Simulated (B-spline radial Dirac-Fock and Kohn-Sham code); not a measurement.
## Relativistic shifts of the levels of Ra³⁷⁺

System: Ra³⁷⁺, [Kr] 4d10 4f5.

Both columns are ΔSCF binding energies of the configuration average from an atomic code on a B-spline grid: non-relativistic Hartree-Fock with a point nucleus, and Dirac-Fock with a finite nucleus and the Coulomb interaction alone, averaged over the two j levels with weights 2j+1.

```
shell  Hartree-Fock (eV)  Dirac-Fock (eV)  shift (eV)  shift (%)
   1s            93562.2         105998.6   +12436.40     +13.29
   2s            17368.0          20778.1    +3410.10     +19.63
   2p            16798.4          17974.1    +1175.70      +7.00
   3s             5390.2           6278.8     +888.53     +16.48
   3p             5117.8           5465.2     +347.41      +6.79
   3d             4617.1           4602.7      -14.38      -0.31
   4s             2253.1           2526.4     +273.27     +12.13
   4p             2126.5           2237.2     +110.66      +5.20
   4d             1894.4           1899.0       +4.63      +0.24
   4f             1606.4           1586.1      -20.32      -1.26
```

Relativity binds 1s, 2s, 2p, 3s, 3p, 4s, 4p, 4d more strongly, among those listed most of all 2s in relative terms, and 3d, 4f more weakly, because the contracted s and p shells screen the nucleus better.

Values without a named source are computed, but for edge energies of neutral atoms, which are taken from tables.
